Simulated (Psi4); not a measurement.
Someone meant to run Psi4 with M06/cc-pVDZ on OSe (SMILES O=[Se]), triplet, at a GFN2-xTB geometry.

Here is a job for Psi4.
```
memory 20 MB

molecule {
0 3
O    -0.00000000   -0.00000000   -1.29850896
Se    0.00000000    0.00000000    0.30553152
}

set {
  basis cc-pvdz
  reference uks
}

energy('m06')
print_variables()
```

What the program printed (banner, timings and long lists left out):

```
Traceback (most recent call last):
  File "psi4", line 357, in <module>
  File "site-packages/psi4/driver/inputparser.py", line 702, in process_input
  File "__init__.py", line 208, in sub
  File "site-packages/psi4/driver/inputparser.py", line 258, in process_memory_command
  File "site-packages/psi4/driver/p4util/util.py", line 215, in set_memory
psi4.driver.p4util.exceptions.ValidationError: set_memory(): Requested 19.1 MiB (20.0 MB); minimum 250 MiB (263 MB). Please, sir, I want some more.
```

### Question
What went wrong, and how is it mended?

### Answer
The memory is far too small. The program stops before any SCF cycle: `psi4.driver.p4util.exceptions.ValidationError: set_memory(): Requested 19.1 MiB (20.0 MB); minimum 250 MiB (263 MB). Please, sir, I want some more.`. Mend: memory 2 GB.
```diff
-memory 20 MB
+memory 2 GB
```
The mended run converges to -2476.40006 Eh.
